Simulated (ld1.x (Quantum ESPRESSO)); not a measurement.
**PBE PAW dataset for F (Z = 9), scalar-relativistic all-electron reference.**

ld1.x (Quantum ESPRESSO) 7.5 input, shortened:

```
&input
   title='F', zed=9., rel=1, dft='PBE', iswitch=3,
   config='[He] 2s1.75 2p5.25 3d-2'
 /
 &inputp
   pseudotype=3, lpaw=.true., tm=.true., lloc=-1, rcloc=0.65,
   nlcc=.true., new_core_ps=.true., rcore=0.35,
   which_augfun='GAUSS', rmatch_augfun=0.50
 /
6
2S  1  0   1.75   0.00  0.65  0.70  0.0
2S  1  0   0.00  -1.60  0.65  0.70  0.0
2P  2  1   5.25   0.00  0.85  1.10  0.0
2P  2  1   0.00   0.75  0.85  1.10  0.0
3D  3  2  -2.00  -0.05  0.75  1.00  0.0
3D  3  2  -2.00   0.45  0.75  1.00  0.0
 &test
   configts(1)='2s1.75 2p5.25'
 /
```

What the tests gave:

- Largest excitation error: -4.7 meV (all-electron minus pseudo) for 2s2 2p3, out of 7 test configurations
- Lowest eigenvalue of the overlap operator: -975.28 (d channel); it is negative, so in a basis up to 400 Ry S is not positive definite and the file is unfit for use

The ghost test of this file was not conclusive. Its overlap operator is not positive definite in a basis up to 400 Ry (lowest eigenvalue d -975.28), so the file is unfit for use: the generalised eigenproblem breaks down once the basis is large enough, and its test numbers describe a broken file.

Generation and tests took about 1.4 s on one core of a shared server CPU.
